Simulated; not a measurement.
Consider the redistribution: `[GeH3][SeH]` + `C[B]([AlH2])[GeH3]` → `[GeH3][Se][GeH3]` + `C[BH][AlH2]`.

Computed with an electronic-structure code on PBE0-D4/def2-TZVP structures; ΔE is electronic, products minus reactants. CCSD(T)/CBS is the MP2 limit (def2-TZVPP, def2-QZVPP) plus CCSD(T) − MP2 in def2-TZVPP, frozen cores. DFT in def2-TZVPP. For Ge, Se outer-core shells are correlated without core-valence functions, which leaves a few kJ/mol of doubt a bond. Scalar relativity is left out up to krypton.

```
             level  ΔE (kcal/mol)  difference from CCSD(T)/CBS
         r2SCAN-D4          -13.3                          0.7
           PBE0-D4          -13.6                          0.4
           ωB97X-V          -14.4                         -0.4
           ωB97M-V          -14.6                         -0.6
            B2PLYP          -14.7                         -0.7
            r2SCAN          -13.4                          0.6
              PBE0          -13.5                          0.5
     HF/def2-TZVPP          -18.1                         -4.1
    MP2/def2-TZVPP          -15.5                         -1.5
SCS-MP2/def2-TZVPP          -15.7                         -1.7
   CCSD/def2-TZVPP          -14.1                         -0.1
    MP2/def2-QZVPP          -15.7                         -1.7
SCS-MP2/def2-QZVPP          -15.9                         -1.9
      HF/CBS(def2)          -18.2                         -4.2
     MP2/CBS(def2)          -15.7                         -1.7
    CCSD/CBS(def2)          -14.3                         -0.3
       CCSD(T)/CBS          -14.0                            0
```

Largest T1 diagnostic among the species: 0.012.

In def2-TZVPP, CCSD(T) changes the Hartree–Fock value by +4.4 kcal/mol (the triples alone add +0.3 kcal/mol) and MP2 changes it by +2.6 kcal/mol. From PBE to PBE0 (25 % exact exchange), in def2-TZVPP and without D4, ΔE moves by −1.3 kcal/mol.

CCSD(T)/CBS has its own doubt, a few kJ/mol and more with outer-core shells, so smaller differences from it don't rank the levels.

Wall times of runs on species here (6 to 12 atoms): PBE0-D4/def2-TZVPP single point (4 runs), 1 to 3.4 s each; B97M-V/def2-TZVPP single point (3 runs), 2.8 to 8 s each; wB97X-V/def2-TZVPP single point (4 runs), 2.8 to 9 s each; PBE0-D4/def2-TZVP relaxation (4 runs), 6 to 53 s each; MP2/def2-QZVPP single point (4 runs), 6 to 26 s each; CCSD(T)/def2-TZVPP single point (4 runs), 9.5 s to 3.1 min each. They ran on 2 to 4 threads of various AMD EPYC and Arm Neoverse processors. The hosts were shared, so the times are rough. The program was a development build.
